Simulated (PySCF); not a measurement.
Radon: a sound run and one with changed settings

Sound run: Rn⁺ [Xe] 4f14 5d10 6s2 6p5, Rn²⁺ [Xe] 4f14 5d10 6s2 6p4. All numbers are calculated (PySCF 2.14, a scalar-relativistic core potential, in cc-pVDZ-PP with ECP60MDF). The sound run starts from symmetry-adapted Hartree-Fock orbitals and uses a fine grid where one is needed.

A second run was set up differently.

```
species  method  sound run (hartree)  changed run (hartree)  converged
    Rn⁺     UHF           -287.13787             -287.13787        yes
    Rn⁺   B3LYP           -288.35144             -288.56969        yes
    Rn⁺    PBE0           -288.26895             -288.46446        yes
   Rn²⁺     UHF           -286.44267             -286.44267        yes
   Rn²⁺   B3LYP           -287.61496             -287.82953        yes
   Rn²⁺    PBE0           -287.53683             -287.72983        yes
```

Ionisation energy of Rn⁺:

```tsv
method	sound run (eV)	changed run (eV)
UHF	18.917	18.917
B3LYP	20.041	20.141
PBE0	19.922	19.990
```

Question: What was changed?
A. level shift left on
B. minimal basis
C. a valence shell is frozen
D. angular grid far too coarse

Answer: D. It used 6 angular points. A coarse angular grid integrates products of high-l functions wrongly, so density functionals can shift, and the SCF can exploit the error; Hartree-Fock and MP2 need no grid.

Run times: 14 of the runs behind this (PySCF) took 0.03 to 0.42 s of wall time each (median 0.08 s), on one thread of Arm Neoverse V1. The hosts were shared, so the times are rough. Work shared with other runs, such as the integrals, isn't counted.
